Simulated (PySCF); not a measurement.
## Two-component Hartree-Fock for Fm⁶⁰⁺ (fermium, charge +60)

Start: [Kr] 4d4; 4d3/2 filled at m_j = -3/2, -1/2, +1/2, +3/2. Calculated with PySCF 2.14 in an uncontracted even-tempered set (16 s from 11 bohr⁻², ratio 2.8; 14 p from 14 bohr⁻², ratio 2.8; 9 d from 14 bohr⁻², ratio 2.8; 3 f from 52 bohr⁻², ratio 3): generalised Hartree-Fock with the X2C-1e Hamiltonian and a Gaussian nucleus; one run each with spin-orbit coupling (SO) switched off, then screened by Boettger's factors.

```json
{"spinor shell": "1s1/2", "electrons": "2", "ε, spin-free (eV)": "-146389.3", "ε, screened SO (eV)": "-146242.3", "weight of nominal j (screened SO)": "1.000", "rms radius, screened SO (bohr)": "0.0134"}
{"spinor shell": "2s1/2", "electrons": "2", "ε, spin-free (eV)": "-31273.7", "ε, screened SO (eV)": "-31221.4", "weight of nominal j (screened SO)": "1.000", "rms radius, screened SO (bohr)": "0.0543"}
{"spinor shell": "2p1/2", "electrons": "2", "ε, spin-free (eV)": "-25910.9", "ε, screened SO (eV)": "-30298.6", "weight of nominal j (screened SO)": "1.000", "rms radius, screened SO (bohr)": "0.0451"}
{"spinor shell": "2p3/2", "electrons": "4", "ε, spin-free (eV)": "-25910.9", "ε, screened SO (eV)": "-24446.2", "weight of nominal j (screened SO)": "1.000", "rms radius, screened SO (bohr)": "0.0557"}
{"spinor shell": "3s1/2", "electrons": "2", "ε, spin-free (eV)": "-10651.2", "ε, screened SO (eV)": "-10630.3", "weight of nominal j (screened SO)": "1.000", "rms radius, screened SO (bohr)": "0.138"}
{"spinor shell": "3p1/2", "electrons": "2", "ε, spin-free (eV)": "-9157.4", "ε, screened SO (eV)": "-10218.9", "weight of nominal j (screened SO)": "1.000", "rms radius, screened SO (bohr)": "0.130"}
{"spinor shell": "3p3/2", "electrons": "4", "ε, spin-free (eV)": "-9157.4", "ε, screened SO (eV)": "-8783.1", "weight of nominal j (screened SO)": "1.000", "rms radius, screened SO (bohr)": "0.150"}
{"spinor shell": "3d3/2", "electrons": "4", "ε, spin-free (eV)": "-8015.0", "ε, screened SO (eV)": "-8177.4", "weight of nominal j (screened SO)": "1.000", "rms radius, screened SO (bohr)": "0.129"}
{"spinor shell": "4s1/2", "electrons": "2", "ε, spin-free (eV)": "-4908.8", "ε, screened SO (eV)": "-4900.6", "weight of nominal j (screened SO)": "1.000", "rms radius, screened SO (bohr)": "0.289"}
{"spinor shell": "4p1/2", "electrons": "2", "ε, spin-free (eV)": "-4372.3", "ε, screened SO (eV)": "-4737.2", "weight of nominal j (screened SO)": "1.000", "rms radius, screened SO (bohr)": "0.281"}
{"spinor shell": "4p3/2", "electrons": "4", "ε, spin-free (eV)": "-4372.3", "ε, screened SO (eV)": "-4239.7", "weight of nominal j (screened SO)": "1.000", "rms radius, screened SO (bohr)": "0.312"}
{"spinor shell": "4d3/2", "electrons": "4", "ε, spin-free (eV)": "-3944.7", "ε, screened SO (eV)": "-3989.4", "weight of nominal j (screened SO)": "1.000", "rms radius, screened SO (bohr)": "0.296"}
```

(1) Where does 3d5/2 lie, and what is the 3d spin-orbit splitting (screened SO)?

| quantity | spin-free | screened SO |
| --- | --- | --- |
| E (hartree) | -31779.49741 | -31941.71061 |
| M_J | 0 | 0 |
| ⟨J²⟩ | 4.000 | 0.000 |
| ⟨L²⟩ | 6.000 | 2.728 |
| ⟨S²⟩ | 6.000 | 2.728 |

Breit and QED terms are absent; they matter most for the inner s and p1/2 levels.

Densities and radii are taken from the X2C orbitals without a picture-change correction, which distorts them close to the nucleus.

Without spin-orbit coupling the j labels of p, d and f shells carry no meaning; the spin-free column gives the mean over the occupied spinors of each nl shell, and its ⟨J²⟩ belongs to a mixture of degenerate components.

Answers

(1) At -7888.2 eV, 289.18 eV above 3d3/2.

Of two timed runs behind this, the shorter needed 8.8 s of wall time and the longer 17 s, on one thread of Arm Neoverse V1. The hosts were shared with other jobs, which can slow a run. Work shared with other runs, such as the integrals, isn't counted.
